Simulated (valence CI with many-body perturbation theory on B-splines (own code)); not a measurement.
Th⁸⁵⁺: fill in the table

Computed by configuration interaction combined with many-body perturbation theory (CI+MBPT): three valence electrons over a frozen Dirac-Fock core [He], radial functions for each j: 11 s, 11 p, 10 d, 8 f, 5 g, 2 h, with the one-electron correlation potential Σ1, the two-electron term Σ2, the three-electron term Σ3, Breit, model QED; selected CI, second order for the rest, scaled by the run's own slope (own B-spline code, finite nucleus).

No measured spectrum was set against this ion. As an estimate, large intervals hold to a few tenths of a per cent, small ones and those within an open d or f shell to about a per cent.

| Level | E (× 10³ cm⁻¹) |
| --- | --- |
| (2s^2 2p1/2) J=1/2 | 0.00 |
| (2s 2p1/2^2) J=1/2 | 3132.2 |
| (2s^2 2p3/2) J=3/2 | ? |
| (2s 2p1/2 2p3/2) J=3/2 [a] | 31831 |
| (2s 2p1/2 2p3/2) J=5/2 | 32178 |
| (2s 2p1/2 2p3/2) J=1/2 | 32994 |
| (2s 2p1/2 2p3/2) J=3/2 [b] | ? |
| (2p1/2^2 2p3/2) J=3/2 | 36197 |
| (2s 2p3/2^2) J=5/2 | 61582 |
| (2s 2p3/2^2) J=1/2 | ? |
| (2s 2p3/2^2) J=3/2 | ? |
| (2p1/2 2p3/2^2) J=3/2 | 65256 |
| (2p1/2 2p3/2^2) J=5/2 | ? |
| (2p1/2 2p3/2^2) J=1/2 | 66064 |
| (2p3/2^3) J=3/2 | 95326 |
| (2s^2 3s) J=1/2 | 137670 |
| (2s^2 3p1/2) J=1/2 | 138670 |
| (2s 2p1/2 3s) J=1/2 [a] | 139770 |
| (2s 2p1/2 3s) J=3/2 | 140040 |
| (2s 2p1/2 3s) J=1/2 [b] | ? |

Levels are named by their leading jj configuration (3d3/2^4 stands for four electrons in 3d with j = 3/2), which in mixed levels can hold well under half, so a name can repeat and another be missing. Letters in brackets count levels of one name in rising energy.

Question: The levels stand in rising order. What does the calculation give for the missing energies?

Answer: (2s^2 2p3/2) J=3/2 29605; (2s 2p1/2 2p3/2) J=3/2 [b] 32994; (2s 2p3/2^2) J=1/2 62749; (2s 2p3/2^2) J=3/2 62753; (2p1/2 2p3/2^2) J=5/2 65425; (2s 2p1/2 3s) J=1/2 [b] 140400.

The calculation behind this needed 94 s (wall time) on one thread of Arm Neoverse V1. The host was shared with other jobs.
